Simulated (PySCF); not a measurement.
Isomers of C5H5FO2. Method: TDDFT PBE0/def2-SVPD, vertical, gas phase, core orbitals frozen in the response in PySCF. Geometries: GFN2-xTB; one conformer of each isolated species. Triplets are in the Tamm–Dancoff approximation.

A. `O=CO[C@@H]1C=C[C@@H]1F`
B. `COC1[C@H](F)C(=O)C=1`
C. `O=C1OCC=C1CF`
D. `C=C(F)/C=C\C(=O)O`

Lowest singlet levels (six at most, fewer where fewer were computed) with oscillator strengths:

1. 210 nm (f 0.003); 192 nm (f 0.039); 182 nm (f 0.006); 177 nm (f 0.007); 168 nm (f 0.043); 162 nm (f 0.130); T1 4.39 eV
2. 245 nm (f 0.000); 196 nm (f 0.298); 184 nm (f 0.006); 163 nm (f 0.001); 163 nm (f 0.000); 160 nm (f 0.000); T1 4.05 eV
3. 254 nm (f 0.165); 228 nm (f 0.295); 198 nm (f 0.100); 189 nm (f 0.018); 186 nm (f 0.012); 180 nm (f 0.062); T1 2.99 eV
4. 290 nm (f 0.000); 214 nm (f 0.002); 196 nm (f 0.375); 184 nm (f 0.008); 175 nm (f 0.011); 174 nm (f 0.039); T1 3.83 eV

**Question.** Match each spectrum to its molecule.

**Answer.** 1 = A, 2 = C, 3 = D, 4 = B.
- A: S1 at 5.92 eV, HOMO→LUMO+1 (62%), HOMO-1→LUMO+1 (32%); Löwdin shares by element: HOMO oxygen 39%, carbon 32% or more (atoms not listed hold the other 29%); LUMO carbon 70% or more, hydrogen 11% or more (atoms not listed hold the other 18%); HOMO -8.20 and LUMO -0.77 eV.
- B: S1 at 4.28 eV, HOMO→LUMO (94%); Löwdin shares by element: HOMO oxygen 54% or more, carbon 35% or more; LUMO carbon 48% or more, oxygen 31% (atoms not listed hold the other 21%); HOMO -7.32 and LUMO -1.13 eV.
- C: S1 at 5.05 eV, HOMO-1→LUMO (97%); Löwdin shares by element: HOMO (one of a set within 0.03 eV) carbon 57% or more, oxygen 16% or more (atoms not listed hold the other 27%); LUMO carbon 63% or more, oxygen 13% or more (atoms not listed hold the other 24%); HOMO -8.33 and LUMO -1.48 eV; point group Cs, 3 of its 6 listed states under f = 0.0005.
- D: S1 at 4.89 eV, HOMO→LUMO (53%), HOMO-1→LUMO (36%); Löwdin shares by element: HOMO carbon 75% or more (atoms not listed hold the other 25%); LUMO carbon 71% or more (atoms not listed hold the other 29%); HOMO -7.35 and LUMO -1.82 eV.

Run times: 4 timed runs behind this (TDDFT PBE0/def2-SVPD; inputs of 13 atoms) took 24 to 41 s of wall time each, on one thread of various Arm Neoverse and Intel Xeon processors (where recorded). Some hosts were shared with other jobs, which can slow a run.
